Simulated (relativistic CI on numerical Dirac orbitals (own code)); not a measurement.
# Calculated levels, Lv⁹³⁺

Calculated at this level of theory: Dirac-Coulomb-Breit CI, KLI orbitals optimised for each configuration, QED by a radiative potential, unscaled Slater integrals (own radial code, finite nucleus).

Configuration list (outside the closed core [Ne]): 3s2.3p6.3d5, 3s2.3p5.3d6, 3s2.3p4.3d7, 3s.3p6.3d6, 3p6.3d7, 3s2.3p6.3d4.4s, 3s.3p5.3d7, 3s2.3p6.3d4.4p, 3s2.3p6.3d4.4d, 3s2.3p5.3d5.4s, 3s2.3p6.3d4.4f, 3s2.3p6.3d3.4s2, 3s2.3p6.3d3.4s.4d, 3s2.3p6.3d4.5s, 3s2.3p6.3d3.4p2, 3s.3p6.3d4.4s2. Levels of other configurations are missing.

| No. | Configuration | Term | J | E (eV) | % | Landé g | Lifetime (s) |
| --- | --- | --- | --- | --- | --- | --- | --- |
| 41 | 3s2.3p5.3d6 | 4P° | 5/2 | 1735.65 | 24 | 1.232 | 1.46e-12 |
| 42 | 3s2.3p5.3d6 | 2D° | 3/2 | 1735.98 | 31 | 0.991 | 1.79e-12 |
| 43 | 3s2.3p5.3d6 | 4F° | 7/2 | 1736.35 | 31 | 1.298 | 4.70e-13 |
| 44 | 3s2.3p5.3d6 | 6D° | 9/2 | 1737.79 | 23 | 1.190 | 4.42e-13 |
| 45 | 3s2.3p6.3d5 | 4P | 5/2 | 1738.40 | 31 | 1.253 | 1.82e-10 |
| 46 | 3s2.3p5.3d6 | 2F° | 7/2 | 1741.38 | 35 | 1.104 | 1.07e-12 |
| 47 | 3s2.3p5.3d6 | 2I° | 13/2 | 1745.99 | 46 | 1.100 | 4.83e-13 |
| 48 | 3s2.3p5.3d6 | 4G° | 11/2 | 1750.43 | 42 | 1.127 | 4.23e-13 |
| 49 | 3s2.3p6.3d5 | 2H | 11/2 | 1751.42 | 51 | 1.054 | 3.53e-10 |
| 50 | 3s2.3p5.3d6 | 2G° | 9/2 | 1753.00 | 34 | 1.105 | 1.12e-12 |
| 51 | 3s2.3p5.3d6 | 4P° | 1/2 | 1753.81 | 36 | 1.675 | 2.90e-12 |
| 52 | 3s2.3p6.3d5 | 2F | 7/2 | 1753.87 | 28 | 1.145 | 2.59e-10 |
| 53 | 3s2.3p5.3d6 | 2P° | 3/2 | 1758.07 | 26 | 1.251 | 5.72e-13 |
| 54 | 3s2.3p6.3d5 | 4D | 3/2 | 1761.30 | 34 | 1.026 | 2.07e-10 |
| 55 | 3s2.3p5.3d6 | 4D° | 7/2 | 1761.78 | 30 | 1.135 | 3.07e-12 |
| 56 | 3s2.3p6.3d5 | 2G | 9/2 | 1766.33 | 44 | 1.096 | 3.61e-10 |
| 57 | 3s2.3p5.3d6 | 4D° | 5/2 | 1772.19 | 19 | 1.124 | 1.56e-13 |
| 58 | 3s2.3p6.3d5 | 2D | 5/2 | 1776.27 | 51 | 1.091 | 3.51e-10 |
| 59 | 3s2.3p5.3d6 | 4G° | 9/2 | 1777.51 | 37 | 1.122 | 9.90e-13 |
| 60 | 3s2.3p5.3d6 | 2P° | 3/2 | 1780.61 | 35 | 1.131 | 3.46e-13 |
| 61 | 3s2.3p5.3d6 | 4D° | 5/2 | 1781.63 | 42 | 1.233 | 2.66e-13 |
| 62 | 3s2.3p6.3d5 | 2G | 7/2 | 1782.84 | 43 | 1.019 | 3.54e-10 |
| 63 | 3s2.3p5.3d6 | 2H° | 11/2 | 1788.52 | 59 | 1.098 | 8.50e-12 |
| 64 | 3s2.3p5.3d6 | 2F° | 7/2 | 1791.13 | 41 | 1.074 | 1.82e-13 |
| 65 | 3s2.3p6.3d5 | 2S | 1/2 | 1793.14 | 40 | 1.511 | 3.58e-10 |
| 66 | 3s2.3p5.3d6 | 2F° | 5/2 | 1795.70 | 25 | 1.172 | 1.49e-13 |
| 67 | 3s2.3p5.3d6 | 2F° | 7/2 | 1796.25 | 27 | 1.121 | 1.99e-13 |
| 68 | 3s2.3p5.3d6 | 2D° | 3/2 | 1800.34 | 42 | 1.152 | 2.46e-13 |
| 69 | 3s2.3p5.3d6 | 4P° | 1/2 | 1803.35 | 32 | 1.263 | 1.32e-13 |
| 70 | 3s2.3p5.3d6 | 4D° | 5/2 | 1804.62 | 28 | 1.200 | 3.74e-13 |
| 71 | 3s2.3p5.3d6 | 2H° | 11/2 | 1805.91 | 48 | 1.060 | 7.57e-14 |
| 72 | 3s2.3p5.3d6 | 2G° | 9/2 | 1809.28 | 33 | 1.097 | 7.96e-14 |
| 73 | 3s2.3p5.3d6 | 2F° | 5/2 | 1810.27 | 33 | 1.117 | 1.42e-13 |
| 74 | 3s2.3p5.3d6 | 2F° | 7/2 | 1811.24 | 30 | 1.088 | 1.48e-13 |
| 75 | 3s2.3p5.3d6 | 4D° | 3/2 | 1818.30 | 22 | 1.329 | 6.79e-14 |
| 76 | 3s2.3p5.3d6 | 2G° | 7/2 | 1819.43 | 31 | 1.101 | 1.06e-13 |
| 77 | 3s2.3p5.3d6 | 2G° | 9/2 | 1822.60 | 61 | 1.060 | 2.88e-13 |
| 78 | 3s2.3p5.3d6 | 4D° | 1/2 | 1824.32 | 37 | 0.818 | 1.38e-13 |
| 79 | 3s2.3p6.3d5 | 2D | 3/2 | 1825.01 | 72 | 0.814 | 3.31e-10 |
| 80 | 3s2.3p5.3d6 | 4P° | 3/2 | 1829.52 | 31 | 1.375 | 1.40e-13 |
| 81 | 3s2.3p5.3d6 | 2G° | 9/2 | 1831.60 | 41 | 1.051 | 5.95e-14 |
| 82 | 3s2.3p5.3d6 | 2D° | 5/2 | 1832.13 | 26 | 1.175 | 6.12e-14 |
| 83 | 3s2.3p5.3d6 | 2F° | 7/2 | 1842.46 | 36 | 1.103 | 6.07e-14 |
| 84 | 3s2.3p5.3d6 | 2F° | 5/2 | 1846.47 | 38 | 1.028 | 1.26e-13 |
| 85 | 3s2.3p5.3d6 | 2D° | 3/2 | 1849.43 | 35 | 0.988 | 6.19e-14 |

Energies count from the lowest computed level; ° marks odd parity; lifetimes are radiative, by E1, M1, E2, M2 decay to levels of this space only.

The mean weight of the leading LS term, summed over parents, in these 45 levels is 36 %, and that of the leading jj configuration (from the same eigenvectors) 100 %, so jj coupling describes them better and the LS labels are nominal.

At this charge energies of transitions that change n are usually good to better than 1 %, and those within a shell (Δn = 0) to a few per cent.

LS names give the leading component of a level, which can be under half, so a name can repeat, a term be missing and a line seem to break the LS rules.

The run behind this took 2.1 s (wall time) on one thread (processor not recorded).
